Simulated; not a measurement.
Task: Charge is removed step by step from the 6p level of Pa+, starting from [Rn] 5f2 7s2. Code: a radial shooting solver on a logarithmic mesh with Libxc functionals. Model: non-relativistic Kohn-Sham, PBE, spin-unpolarised, spherical densities, point nucleus; relativity is left out, which matters for an element this heavy. At the starting occupation the eigenvalue is -29.168 eV. Estimate the energy to remove one whole electron from this level, the eigenvalue at the end, and how far E(n) bends from a straight line.

Result: Delta-SCF 34.081 eV; final eigenvalue -39.121 eV; the deviation from the straight line is -1.245 eV at 0.5 electron removed, the largest on the grid computed. Slater's transition state (half an electron removed) gives 34.049 eV. Integrating minus the eigenvalue over the occupation (Janak's theorem) gives 34.081 eV. The mean slope of the eigenvalue, de/dn, is 9.95 eV per electron.

Timing: 11 timed runs behind this needed 0.18 to 0.19 s of wall time each (median 0.19 s), on one thread (processor not recorded).
